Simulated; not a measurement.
CH3Cl3SeSi (`C[Se][Si](Cl)(Cl)Cl`) at its PBE0-D4/def2-TZVP geometry, where that method's forces vanish. The species carries charge 0 and has multiplicity 1.

| atom | x (Å) | y (Å) | z (Å) |
| --- | --- | --- | --- |
| C1 | 1.6126 | 0.1801 | 0.2760 |
| Se2 | 0.0546 | 1.2236 | 0.8415 |
| Si3 | -1.4704 | -0.0558 | -0.1777 |
| Cl4 | -1.1721 | -0.1505 | -2.1939 |
| Cl5 | -3.2948 | 0.7539 | 0.1948 |
| Cl6 | -1.4358 | -1.9808 | 0.4972 |
| H7 | 2.4760 | 0.6819 | 0.7088 |
| H8 | 1.6880 | 0.1817 | -0.8088 |
| H9 | 1.5420 | -0.8341 | 0.6621 |

For each bond, give half the difference of the two atoms' forces along it (eV/Å; positive pushes the atoms apart) under PBE-D4, r2SCAN-D4, B3LYP-D4, ωB97M-V in def2-TZVPP. (Estimate.)

Computed: 
```json
{"bond": "C1–Se2", "length (Å)": "1.959", "PBE-D4": "0.20", "r2SCAN-D4": "0.19", "B3LYP-D4": "0.32", "ωB97M-V": "0.06"}
{"bond": "C1–H7", "length (Å)": "1.088", "PBE-D4": "0.10", "r2SCAN-D4": "-0.05", "B3LYP-D4": "-0.10", "ωB97M-V": "-0.06"}
{"bond": "C1–H8", "length (Å)": "1.088", "PBE-D4": "0.09", "r2SCAN-D4": "-0.04", "B3LYP-D4": "-0.09", "ωB97M-V": "-0.06"}
{"bond": "C1–H9", "length (Å)": "1.087", "PBE-D4": "0.09", "r2SCAN-D4": "-0.04", "B3LYP-D4": "-0.09", "ωB97M-V": "-0.05"}
{"bond": "Se2–Si3", "length (Å)": "2.236", "PBE-D4": "0.08", "r2SCAN-D4": "-0.01", "B3LYP-D4": "0.07", "ωB97M-V": "-0.08"}
{"bond": "Si3–Cl4", "length (Å)": "2.040", "PBE-D4": "0.19", "r2SCAN-D4": "0.06", "B3LYP-D4": "0.14", "ωB97M-V": "0.02"}
{"bond": "Si3–Cl5", "length (Å)": "2.031", "PBE-D4": "0.19", "r2SCAN-D4": "0.04", "B3LYP-D4": "0.13", "ωB97M-V": "0.04"}
{"bond": "Si3–Cl6", "length (Å)": "2.040", "PBE-D4": "0.19", "r2SCAN-D4": "0.06", "B3LYP-D4": "0.14", "ωB97M-V": "0.02"}
```

B3LYP here is the variant with VWN-RPA as its local correlation; programs differ in this.

Wall-clock times of runs on this molecule (9 atoms): PBE-D4/def2-TZVPP single point, 4.1 s; r2SCAN-D4/def2-TZVPP single point, 7 s; B3LYP-D4/def2-TZVPP single point, 11 s; B97M-V/def2-TZVPP single point, 13 s; PBE0-D4/def2-TZVP relaxation, 57 s; PBE0-D4/def2-TZVP vibrational analysis, 5.5 min. They ran on 4 threads of Intel Xeon Platinum 8259CL. The hosts were shared, so the times are rough. The program was a development build.
